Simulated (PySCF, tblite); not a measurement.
Isomers of C4H6O2S2Si. Method: GFN2-xTB as coded in tblite; computed harmonic values from a numerical Hessian at the method's own geometry, unscaled. Against measured fundamentals such values can be off by several per cent, at times by over 20. Modes of hydrogen on silicon can be 10 to 20 % off. One conformer each.

Electronic energies: PBE0/pcSseg-1 single points on the GFN2-xTB geometries (PySCF, gas phase).

```
               SMILES  electronic energy, lowest = 0 (kJ/mol)
O=C(O)CC(=C=S)S[SiH3]                                    33.9
CSC(=C=S)[SiH2]C(=O)O                                    83.7
  CS[SiH2]SC(=C=O)C=O                                     0.0
```

**Question.** How do GFN2-xTB zero-point energies change the relative energies?

**Answer.** 
```tsv
SMILES	ZPE (kJ/mol)	of it from modes above 1550 cm⁻¹	electronic (kJ/mol)	with ZPE, lowest = 0 (kJ/mol)	lowest mode (cm⁻¹)	rings
CS[SiH2]SC(=C=O)C=O	236.4	122.4	0.0	0.0	33	0
O=C(O)CC(=C=S)S[SiH3]	232.4	120.0	33.9	29.9	24	0
CSC(=C=S)[SiH2]C(=O)O	231.6	123.6	83.7	78.9	16	0
```

The zero-point energies span 4.8 kJ/mol, from `CSC(=C=S)[SiH2]C(=O)O` to `CS[SiH2]SC(=C=O)C=O`. The order is unchanged.

**Question.** And how do the electronic energies of GFN2-xTB itself compare?

**Answer.** `CS[SiH2]SC(=C=O)C=O` 0.0; `O=C(O)CC(=C=S)S[SiH3]` 25.8; `CSC(=C=S)[SiH2]C(=O)O` 159.6 kJ/mol, lowest = 0. Against the energies above, taken from the same isomer `CS[SiH2]SC(=C=O)C=O`, the largest difference is 75.9 kJ/mol.

Wall times with 15 atoms in the input: PBE0/pcSseg-1 NMR shielding in PySCF (3 runs), 41 to 47 s each. They ran on one thread of Arm Neoverse V1 or Arm Neoverse V2. The hosts were shared, so the times are rough.
